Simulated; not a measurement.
Consider the redistribution: `C[S][SnH2][S]C` + `C[S][Sn][Cl]` → `C[S][SnH2][Cl]` + `C[S][Sn][S]C`.

Isolated molecules relaxed with PBE0-D4/def2-TZVP; ΔE leaves out vibrations. CCSD(T)/CBS adds triple-zeta CCSD(T) − MP2 to the extrapolated MP2 energy (def2 sets, frozen cores). DFT in def2-TZVPP. B3LYP here is the variant with VWN-RPA as its local correlation; programs differ in this. Elements past krypton have def2 core potentials. For Sn outer-core shells are correlated without core-valence functions, which leaves a few kJ/mol of doubt a bond. One conformer a species, not always the lowest.

```csv
level,ΔE (kJ/mol),difference from CCSD(T)/CBS
PBE-D4,18.9,-0.2
PBE0-D4,19.0,-0.1
B3LYP-D4,18.6,-0.5
ωB97M-V,19.5,0.4
r2SCAN,17.8,-1.3
PBE0,20.5,1.4
MP2/def2-TZVPP,18.0,-1.1
CCSD/def2-TZVPP,18.4,-0.7
MP2/def2-QZVPP,19.0,-0.1
HF/CBS(def2),19.5,0.4
CCSD(T)/CBS,19.1,0
```

Largest T1 diagnostic among the species: 0.016.

CCSD(T)/CBS has its own doubt, a few kJ/mol and more with outer-core shells, so smaller differences from it don't rank the levels.

Wall-clock times of runs on species here: PBE0-D4/def2-TZVP vibrational analysis (2 runs), 2.8 to 5.9 min each. They ran on 2 threads of AMD EPYC 7R13 (where recorded), plus one NVIDIA H100 GPU for one of the runs. Some shared hosts and GPUs; development build.
